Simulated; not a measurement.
Input file:

```yaml
crystal:
  periodic: [false, false, false]
  atoms:
    - { symbol: Ga, position_ang: [0.0, 0.0, 0.0] }
    - { symbol: H, position_ang: [0.0, 0.0, 1.82] }
    - { symbol: O, position_ang: [1.5501, 0.0, -0.895] }
    - { symbol: H, position_ang: [1.85, -0.9519, -1.0499] }
    - { symbol: O, position_ang: [-1.5501, 0.0, -0.895] }
    - { symbol: H, position_ang: [-2.0598, -0.8467, -0.6865] }
    - { symbol: Cl, position_ang: [0.0, 0.0, 3.49] }
magnetization:
  spin_polarized: true
  initial_magnetization: 1
basis:
  gaussian: { orbitals: def2-mTZVP }
hamiltonian:
  xc: { name: BHLYP }
relax:
  f_tol: 0.15
  max_steps: 25
  restrain:
    - { distance: [1, 6], at: 2.57, k: 30.0 }
    - { distance: [0, 1], at: 1.57, k: 30.0 }
output:
  orbitals: {}
```

Launched with:

```bash
$ dft run input.yaml --threads 4 --pin off --max-ram 5120MiB --backend cpu --events-out ev --progress --plain --runs-dir out
```

Hardware: 4 threads of Arm Neoverse V2, with other jobs on the host.

Q: Roughly how long does this run take, and how much memory?

A: 50 s, with a peak of 0.4 GiB, for 8 ionic steps.
